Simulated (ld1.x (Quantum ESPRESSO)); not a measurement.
## Plane-wave convergence, TM potential for Fr (Z = 87)

* Element: Fr (Z = 87)
* Generator: ld1.x (Quantum ESPRESSO) 7.5
* Type: norm-conserving Troullier–Martins (Kleinman–Bylander form)
* Functional: revPBE
* Relativity: scalar-relativistic
* Frozen core: [Rn]
* Valence charge: 1
* Reference configuration: 6d0 7s0.5 7p0 (charge +0.5)
* Partial waves: 7s (bound): rc 3.90 bohr; 7p (bound, empty): rc 3.40 bohr; 6d (bound, empty): rc 3.70 bohr
* Local potential: the d channel
* Core correction: a·sin(br)/r model core inside 3.45 bohr

The pseudo-atom Hamiltonian at the reference potential is diagonalised in spherical Bessel functions j_l(qr) that vanish at 20 bohr, with q² up to the cutoff. All-electron valence levels (Ry): 7s -0.2871, 7p -0.1466, 6d -0.1415.

Question: How do the lowest levels (Ry) of each channel move with the cutoff, and are there ghosts?

Answer:

| cutoff (Ry) | s #1 | s #2 | s #3 | p #1 | p #2 | p #3 | d #1 | d #2 | f #1 | Σ f·Δε (mRy) |
| --- | --- | --- | --- | --- | --- | --- | --- | --- | --- | --- |
| 8 | -0.3298 | -0.2870 | -0.0740 | -0.9786 | -0.1302 | -0.0037 | -0.1414 | -0.0242 | 0.0010 | 0.0 |
| 10 | -0.3305 | -0.2871 | -0.0740 | -1.0165 | -0.1304 | -0.0038 | -0.1415 | -0.0242 | 0.0010 | 0.0 |
| 400 | -0.3312 | -0.2871 | -0.0740 | -2.4858 | -0.1464 | -0.0208 | -0.1415 | -0.0242 | 0.0010 | 0.0 |

Result: ghost states, extra bound levels that the all-electron valence spectrum of the same l lacks: p at -33.8 eV, s at -4.5 eV (a true bound ghost makes a file unfit for plane-wave use); 10 mRy is reached at 6 Ry and 1 mRy at 6 Ry.

The cutoffs count occupied waves only; the empty 7p level needs 25 Ry at the loose tolerance. 2 of 4 tests not solved or not reliable.

Timing: the calculation behind this took 2 s of wall time on one thread (processor not recorded).
